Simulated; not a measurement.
Exchange energies: the exact (Fock) value of the Kohn-Sham orbitals and density-functional approximations, as 100 (|E| - |E exact|)/|E exact|, negative where the magnitude is too small. Species: Rb4+ [Ar] 3d10 4s2 4p3; Be3+ 1s1; Hs+ [Rn] 5f14 6d5 7s2. Method: non-relativistic Kohn-Sham, PBE, spin-polarised, spherical densities, point nucleus; computed with a radial shooting solver on a logarithmic mesh with Libxc functionals. Every spin shell is full or empty, so the densities are truly spherical. Functionals are evaluated on that one density, not self-consistently.

exact (hartree): Rb4+ -96.4884; Be3+ -1.24382; Hs+ -561.114
LDA: Rb4+ -5.52; Be3+ -14.18; Hs+ -3.32
B88: Rb4+ +0.07; Be3+ -0.78; Hs+ +0.04
PBEsol: Rb4+ -2.51; Be3+ -6.25; Hs+ -1.60
RPBE: Rb4+ -0.15; Be3+ -0.30; Hs+ -0.25
EV93: Rb4+ +0.01; Be3+ +3.84; Hs+ -0.59
TPSS: Rb4+ -0.11; Be3+ +0.06; Hs+ -0.50
SCAN: Rb4+ +0.25; Be3+ +0.05; Hs+ -0.04
MS2: Rb4+ -0.44; Be3+ +0.07; Hs+ -0.69
Tao-Mo: Rb4+ -0.68; Be3+ +0.08; Hs+ -0.83
TASK: Rb4+ -2.40; Be3+ +0.05; Hs+ -1.62

Run times: 3 timed runs behind this needed 0.11 to 0.54 s of wall time each, on one thread (processor not recorded).
